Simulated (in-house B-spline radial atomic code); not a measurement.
Settings and results of a run for Ac LVIII (Ac57+). Computed with a radial B-spline atomic code at the basis-set limit: scalar-relativistic (X2C) r2SCAN, spin-polarised, spherical fractional occupations, Fermi nucleus of rms radius 5.66974 fm.

Command:
```bash
python run_scf.py task.json out
```
Settings (nuclear radius in fm, mass in u):
```
Z                89
configuration    [Ar] 3d10 4s2 4p2
hamiltonian      x2c
method           r2scan
spin_polarised   True
nucleus          fermi
rms_radius       5.66974
atomic_mass      227.02775
speed_of_light   137.035999084
```

Output (hartree, bohr):
```
 radial grid: 56 intervals, B-splines of order 8, outer radius 1.8024 bohr

 iter        energy (Eh)    residual
    1      -23085.716162    1.95e-01
    2      -23085.724591    1.58e-03
    3      -23085.724592    7.81e-04
    4      -23085.724592    3.88e-04
    5      -23085.724592    1.59e-05
    6      -23085.724592    2.14e-06
    7      -23085.724592    3.37e-08

 total energy                    -23085.72459
 kinetic                           28291.5689
 electron-nucleus                 -55015.8953
 Hartree                            3965.0975
 exchange-correlation               -326.4957

 orbital      occ     eigenvalue          <r>       <r^2>       <1/r>       r_max
 1s up      1.000     -4042.2623    0.0134118 0.000258473     132.371    0.007556
 1s down    1.000     -4042.0935    0.0134113 0.000258456     132.375    0.007556
 2s up      1.000      -845.2056    0.0591035  0.00421021     31.6135     0.05053
 2s down    1.000      -845.1685    0.0591024   0.0042099     31.6111     0.05053
 2p up      3.000      -733.7882    0.0546993   0.0036811     23.7419     0.04214
 2p down    3.000      -733.6784     0.054703  0.00368144     23.7394     0.04215
 3s up      1.000      -295.8954     0.151881   0.0265152     11.4375      0.1423
 3s down    1.000      -295.8074     0.151884   0.0265098     11.4318      0.1424
 3p up      3.000      -264.0847     0.153989   0.0275723     9.35827      0.1431
 3p down    3.000      -263.9693     0.153968   0.0275566     9.35661      0.1432
 3d up      5.000      -234.2621     0.140089   0.0228168     8.50439      0.1167
 3d down    5.000      -234.1405     0.140051   0.0227981     8.50546      0.1167
 4s up      1.000      -144.6638     0.301918    0.102753     5.43662         0.3
 4s down    1.000      -143.9025     0.301773    0.102691     5.44521      0.2999
 4p up      2.000      -132.6173     0.312268    0.110607     4.69094      0.3112
```

Run time, properties included: 0.26 s on 1 thread of AMD EPYC 7R13 Processor (shared host).

One-electron X2C: radii and densities carry no picture-change correction, so inner-shell <1/r> comes out high (for 1s by about 2 % at Z = 33, 5 % at 54, 10 % at 75, 30 % at 118) and <r> low.
